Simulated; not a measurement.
Reactions of `C[SiH](N)O[SiH3]`.

Program: an electronic-structure code. Geometries: PBE0-D4/def2-TZVP. ΔE: electronic, gas phase. CCSD(T)/CBS adds triple-zeta CCSD(T) − MP2 to the extrapolated MP2 energy (def2 sets, frozen cores). This one scheme is used for every species. DFT in def2-TZVPP. B3LYP here is the variant with VWN-RPA as its local correlation; programs differ in this. For As, Ge, Ti outer-core shells are correlated without core-valence functions, which leaves a few kJ/mol of doubt a bond. Scalar relativity is left out up to krypton. One conformer a species, not always the lowest.

```
                                                                                       reaction  B3LYP-D4 (kcal/mol)  PBE-D4 (kcal/mol)  MP2/CBS(def2) (kcal/mol)  CCSD/CBS(def2) (kcal/mol)
                         `C[SiH](N)O[SiH3]` + `CN[BH][AlH2]` → `C[SiH]([AlH2])O[SiH3]` + `CNBN`                 -8.9               -9.9                      -6.7                       -7.5
                    `C[SiH](N)O[SiH3]` + `C=C[SiH](N)OC` → `C=C[SiH](C)O[SiH3]` + `CO[SiH](N)N`                 -0.5               -0.2                      -0.6                       -0.7
                                `C[SiH](N)O[SiH3]` + `N=C(O)F` → `N=C(F)O[SiH3]` + `C[SiH](N)O`                 10.7                9.9                       9.9                       10.1
`C[SiH](N)O[SiH3]` + `C[O][Ti]([OH])([O]C)[O]C` → `C[O][Ti]([O]C)([O]C)[O]C` + `N[SiH2]O[SiH3]`                 21.7               22.8                      24.8                       23.5
            `C[SiH](N)O[SiH3]` + `[NH2][GeH2][B](O)O` → `C[SiH](N)[GeH2][NH2]` + `OB(O)O[SiH3]`                 -5.5               -6.5                      -4.4                       -4.8
  `C[SiH](N)O[SiH3]` + `C[O][Al]([OH])[SiH3]` → `N[SiH]([SiH3])O[SiH3]` + `C[O][Al]([CH3])[OH]`                  4.4                4.6                       4.9                        5.4
                                `C[SiH](N)O[SiH3]` + `[SiH3]P` → `[SiH3]P[SiH3]` + `C[SiH](N)O`                 19.7               13.9                      18.3                       19.6
                          `C[SiH](N)O[SiH3]` + `N[SiH2]F` → `C[Si@H](N)[Si@@H](N)F` + `O[SiH3]`                 34.9               28.7                      37.1                       36.6
                                 `C[SiH](N)O[SiH3]` + `N[AsH]O` → `N[SiH2]O[SiH3]` + `CN[AsH]O`                 19.4               19.9                      20.4                       19.8
                                      `C[SiH](N)O[SiH3]` + `CCBS` → `[SiH3]CBS` + `CO[SiH](C)N`                 33.2               30.0                      35.4                       35.2
```

Task: Give the CCSD(T)/CBS values in the same order. (An estimate is asked.)

Result: the program gave: -7.1, -0.6, 9.8, 23.4, -4.8, 5.3, 18.5, 35.7, 19.9, 34.4 kcal/mol.

Largest T1 diagnostic: 0.022, for `C[O][Ti]([OH])([O]C)[O]C`.

Wall times of runs on species here (6 to 21 atoms): PBE-D4/def2-TZVPP single point (29 runs), 1.1 to 19 s each on 2 to 5 threads, plus one NVIDIA H100 GPU for 10 of the runs; B3LYP-D4/def2-TZVPP single point (29 runs), 1.2 to 21 s each on 2 to 5 threads, plus one NVIDIA H100 GPU for 10 of the runs; PBE0-D4/def2-TZVP relaxation (29 runs), 6 s to 1.9 min each on 2 to 5 threads, plus one NVIDIA H100 GPU for 10 of the runs; PBE0-D4/def2-TZVP vibrational analysis (18 runs), 22 s to 7.6 min each on 2 to 4 threads, plus one NVIDIA H100 GPU for one of the runs. They ran on various AMD EPYC, Arm Neoverse and Intel Xeon processors (where recorded). Some hosts and some GPUs were shared, and the program was a development build.
